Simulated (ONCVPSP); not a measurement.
**Cutoff test, Ga, ONCV**

ONCVPSP 4.0.1 input, shortened (lines: element, Z, core and valence counts, functional; n l f; lmax; l rc ep ncon nbas qcut; lloc lpopt rc5 dvloc0; l nproj debl; icmod fcfact rcfact), LDA (Perdew-Wang 92), scalar-relativistic:

```
  Ga 31.00    5    3  -001012      upf
    1    0    2.00
    2    0    2.00
    2    1    6.00
    3    0    2.00
    3    1    6.00
    3    2   10.00
    4    0    2.00
    4    1    1.00
    2
    0    1.80    0.00    5    8    4.50
    1    2.85    0.00    4    7    2.30
    2    1.40    0.00    3    8   13.60
    4    3    1.10    0.00
    0    2    0.40
    1    2    2.30
    2    2    1.50
    3    3.25    1.40
```

Problem. For each optimised wave give the share of its norm inside rc, the residual kinetic energy above qcut (Ha) and the cutoffs (Ha) for errors of 10, 1, 0.1 and 0.01 mHa per electron.

Solution.

| wave | norm inside rc | residual KE | 10 mHa | 1 mHa | 0.1 mHa | 0.01 mHa |
| --- | --- | --- | --- | --- | --- | --- |
| 4s | 0.306 | 9.4e-05 | 5.1 | 7.6 | 10.0 | 45.4 |
| s projector 2 | 0.062 | 7.2e-05 | 4.0 | 7.2 | 9.7 | 11.9 |
| 4p | 0.429 | 2.3e-04 | 1.4 | 2.2 | 3.0 | 7.1 |
| p projector 2 | 0.187 | 2.4e-01 | 4.3 | 6.2 | 21.2 | 25.4 |
| 3d | 0.900 | 2.3e-08 | 54.5 | 64.3 | 72.6 | 79.3 |
| d projector 2 | 0.087 | 1.7e-08 | 48.8 | 60.8 | 70.0 | 77.9 |

The occupied waves need 64 Ha and 73 Ha for 1 and 0.1 mHa. Note: ghosts flagged at negative energy: s at -162.7 eV; GHOST(+) flagged for p at 118.6 eV. A true bound ghost makes a file unfit for plane-wave use. 2 of 4 tests not solved or not reliable.

Run time: the ONCVPSP run behind this needed 5.6 s of wall time on one thread (processor not recorded).
